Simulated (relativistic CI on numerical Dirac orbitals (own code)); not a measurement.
## Es⁵¹⁺: sensitivity of the levels to the model

Base calculation: Dirac-Coulomb-Breit CI, orbitals from a KLI potential per configuration, QED by a radiative potential, unscaled Slater integrals.

Configurations in the expansion (outside the closed core [Ar] 3d10): 4s²4p⁶4d¹⁰4f², 4s²4p⁶4d⁹4f³, 4s²4p⁵4d¹⁰4f³, 4s²4p⁶4d¹⁰4f5s, 4s²4p⁶4d¹⁰4f5p, 4s4p⁶4d¹⁰4f³, 4s²4p⁶4d¹⁰5s², 4s²4p⁶4d⁹4f²5s, 4s²4p⁶4d¹⁰4f5d, 4s²4p⁶4d¹⁰5s5p, 4s²4p⁶4d¹⁰4f5f, 4s²4p⁶4d⁹4f²5p, 4s²4p⁶4d¹⁰4f5g, 4s²4p⁶4d¹⁰5p5d, 4s²4p⁶4d¹⁰4f6s, 4s²4p⁵4d¹⁰4f²5s, 4s²4p⁶4d¹⁰4f6p, 4s²4p⁶4d¹⁰4f6d, 4s²4p⁶4d¹⁰4f6f, 4s4p⁶4d¹⁰4f5s², 4s²4p⁶4d¹⁰4f7s, 4s4p⁶4d¹⁰4f²5s, 4s²4p⁶4d¹⁰4f7p, 4s4p⁶4d¹⁰4f5p², 4s²4p⁶4d¹⁰5p², 4s²4p⁶4d⁹5s5p², 4s²4p⁶4d¹⁰5s5d, 4s²4p⁶4d⁹5s²5d, 4p⁶4d¹⁰4f⁴, 4p⁶4d⁹4f⁵, 4p⁵4d¹⁰4f⁵, 4p⁶4d⁹4f⁴5s, 4s²4p⁶4d¹⁰5d², 4s²4p⁶4d⁹5s5d², 4p⁶4d¹⁰4f²5s², 4p⁶4d⁹4f³5s², 4p⁵4d¹⁰4f³5s², 4p⁶4d¹⁰4f5s²5p. Double excitations out of closed p, d and f shells are left out; levels of such configurations are missing from the list, as are those of other unlisted configurations, and high levels can miss mixing partners. These lack a partner that the ground configuration has and come out too high: 4s²4p⁶4d⁹4f²5p, 4s²4p⁵4d¹⁰4f²5s.

Variants: (1) one mean potential for all configurations; (2) only the first 3 configurations. Shifts of the energy above 4s²4p⁶4d¹⁰4f² ³H4, in cm⁻¹, for the lowest level and the first level of each name with at least 55 % of one term (blank where a level changes its place among those of its configuration and J or its character, or is not in the variant):

```
            Level     Base   Δ(1)   Δ(2)
4s²4p⁶4d¹⁰4f² ³H4        0      0      0
4s²4p⁶4d¹⁰4f² ³F2    42505     +1    +84
4s²4p⁶4d¹⁰4f² ³P0   156177    +10   +594
4s²4p⁶4d¹⁰4f² ³H5   179094    +49    -67
4s²4p⁶4d¹⁰4f² ³F3   203987    +48    -29
4s²4p⁶4d¹⁰4f² ¹I6   253718    +56    +11
4s²4p⁶4d¹⁰4f² ³P1   291808    +50   +144
4s²4p⁶4d¹⁰4f² ³H6   388746    +96    -61
4s²4p⁶4d¹⁰4f² ³F4   390766    +97    -46
4s²4p⁶4d¹⁰4f² ¹S0   574823   +108  +1016
4s²4p⁶4d⁹4f³ ⁵G°2  2637916  -2073   +164
4s²4p⁶4d⁹4f³ ⁵D°0  2739474  -2028   -257
```

At this charge energies of transitions that change n are usually good to better than 1 %, and those within a shell (Δn = 0) to a few per cent.

Ionisation energy from the two ground configurations alone: base 2803.43 eV. The NIST ASD value (theoretical) is 2760 eV.

LS names give the leading component of a level, which can be under half, so a name can repeat, a term be missing and a line seem to break the LS rules.

Timing: 3 timed runs behind this took 0.82 to 11 s of wall time each, on one thread of Intel Xeon Platinum 8375C (Ice Lake). The hosts were shared, so the times are rough.
